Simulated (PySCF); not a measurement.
Isomers of C8H7OP, one GFN2-xTB conformer each. Single-point energies are computed at PBE0/pcSseg-1 (PySCF, gas phase, no added dispersion term), electronic only.

Question: Rank them by PBE0/pcSseg-1 energy, lowest first (kJ/mol).
A. `[O:1]=[P@@H:2]1[CH:3]=[C:4]1[c:5]1[cH:6][cH:7][cH:8][cH:9][cH:10]1` with C3–C4–C5–C6 -171°
B. `[CH3:1][c:2]1[cH:3][cH:4][cH:5][cH:6][c:7]1[P:8]=[C:9]=[O:10]` with C6–C7–P8–C9 0°
C. `[CH3:1][O:2][c:3]1[cH:4][cH:5][c:6]([C:7]#[P:8])[cH:9][cH:10]1` with C1–O2–C3–C4 180°
D. `O=[P@@H]1C=CC2=CC=CC=C21`
E. `[O:1]=[C:2]=[P:3][CH2:4][c:5]1[cH:6][cH:7][cH:8][cH:9][cH:10]1` with C2–P3–C4–C5 -47°, P3–C4–C5–C6 101°
F. `[CH:1]#[C:2][P@H:3](=[O:4])[c:5]1[cH:6][cH:7][cH:8][cH:9][cH:10]1` with C2–P3–C5–C6 -53°
G. `[CH2:1]=[CH:2][CH:3]=[C:4]=[P:5][c:6]1[cH:7][cH:8][cH:9][o:10]1` with C1–C2–C3–C4 -178°, C4–P5–C6–C7 179°

Answer: D (0.0), B (55.6), E (58.7), C (137.5), A (151.3), F (167.2), G (283.4).

As drawn, the lowest has a P=O bond, which the highest lacks; the highest has cumulated double bonds, which the lowest lacks. Neighbours about 10 kJ/mol apart or less (Cc1ccccc1P=C=O and O=C=PCc1ccccc1) can change places with a better method, another conformer or zero-point energy. GFN2-xTB itself gives, in the same order: 0.0, 185.2, 201.0, 218.9, 226.4, 161.2, 353.8. Both levels put the same isomer lowest; measured from each level's own lowest isomer, the values differ by up to 142.3 kJ/mol (O=C=PCc1ccccc1: 201.0 against 58.7).

Question: Which frontier levels, dipoles and rotational constants go with these structures?

Answer: 
```tsv
SMILES	HOMO (eV, PBE0/pcSseg-1)	LUMO (eV)	dipole (D)	A, B, C (MHz)
O=[P@@H]1C=Cc2ccccc21	-7.14	-2.03	4.56	2431, 1004, 735.5
Cc1ccccc1P=C=O	-6.33	-2.09	1.93	2057, 866.6, 612.0
O=C=PCc1ccccc1	-6.51	-1.91	1.72	2082, 821.8, 707.3
COc1ccc(C#P)cc1	-6.27	-1.69	3.51	4874, 483.7, 441.2
O=[P@@H]1C=C1c1ccccc1	-7.31	-1.83	4.62	3341, 625.2, 542.6
C#C[P@H](=O)c1ccccc1	-7.83	-1.17	4.37	2229, 802.6, 647.8
C=CC=C=Pc1ccco1	-6.33	-1.62	1.44	2568, 589.3, 495.1
```

Question: As an exercise, what shares would exp(−E/RT) give at 2000 K from these electronic energies alone (no entropy, no degeneracies)?

Answer: RT = 16.629 kJ/mol: O=[P@@H]1C=Cc2ccccc21 93.9 %, Cc1ccccc1P=C=O 3.3 %, O=C=PCc1ccccc1 2.8 %, COc1ccc(C#P)cc1 under 0.1 %, O=[P@@H]1C=C1c1ccccc1 under 0.1 %, C#C[P@H](=O)c1ccccc1 under 0.1 %, C=CC=C=Pc1ccco1 under 0.1 %.

Timing: 7 timed runs behind this (PBE0/pcSseg-1 NMR shielding; inputs of 17 atoms) took 42 s to 2.1 min of wall time each (median 68 s), on one thread of various Arm Neoverse and Intel Xeon processors (where recorded). Some hosts were shared with other jobs, which can slow a run.
